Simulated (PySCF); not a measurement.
Isomers of C7H10Ge, from PBE0-D3(BJ)/def2-SVP geometry optimisation, gas phase in PySCF. One conformer each, no zero-point energy, no frequencies.

Task: Which isomer lies lowest at this level?
A. `CC#CC1=C[CH2][GeH2][CH2]1`: A = 4716, B = 569.8, C = 516.6 MHz, dipole 0.63 D
B. `[CH2:1]=[C:2]([CH3:3])[GeH:4]1[CH:5]=[CH:6][CH:7]=[CH:8]1` with C1–C2–Ge4–C5 1°: A = 2935, B = 1107, C = 988.5 MHz, dipole 0.49 D
C. `C=CC#C/C=[C](\C)[GeH3]`: A = 5789, B = 392.1, C = 369.7 MHz, dipole 0.67 D
D. `[CH2:1]=[C:2]([CH3:3])[C:4]1=[CH:5][CH:6]=[CH:7][GeH2:8]1` with C1–C2–C4–C5 180°: A = 2507, B = 1128, C = 789.6 MHz, dipole 0.66 D
E. `C(C)#C[C@H]1C=C[CH2][GeH2]1`: A = 2562, B = 829.2, C = 688.2 MHz, dipole 0.39 D

Result: D. That is `C=C(C)[C]1=CC=[CH][GeH2]1`, 6.4 kcal/mol below the next.

```csv
SMILES,mapped SMILES,E (Eh),relative (kcal/mol),relative (kJ/mol),dipole (D)
C=C(C)[C]1=CC=[CH][GeH2]1,[CH2:1]=[C:2]([CH3:3])[C:4]1=[CH:5][CH:6]=[CH:7][GeH2:8]1,-2348.67386,0.0,0.0,0.66
C=[C](C)[GeH]1[CH]=CC=[CH]1,[CH2:1]=[C:2]([CH3:3])[GeH:4]1[CH:5]=[CH:6][CH:7]=[CH:8]1,-2348.66372,6.4,26.6,0.49
CC#CC1=C[CH2][GeH2][CH2]1,[CH3:1][C:2]#[C:3][C:4]1=[CH:5][CH2:6][GeH2:7][CH2:8]1,-2348.65771,10.1,42.4,0.63
CC#C[C@H]1C=C[CH2][GeH2]1,[CH3:1][C:2]#[C:3][C@H:4]1[CH:5]=[CH:6][CH2:7][GeH2:8]1,-2348.64837,16.0,66.9,0.39
C=CC#C/C=[C](\C)[GeH3],[CH2:1]=[CH:2][C:3]#[C:4]/[CH:5]=[C:6](\[CH3:7])[GeH3:8],-2348.61569,36.5,152.7,0.67
```

As drawn, the highest has a C≡C bond, which the lowest lacks.

Cost: 5 timed runs behind this (PBE0-D3(BJ)/def2-SVP geometry optimisation; inputs of 18 atoms) took 68 s to 6.9 min of wall time each (median 3.6 min), on one thread of various Arm Neoverse processors (where recorded). Some hosts were shared with other jobs.
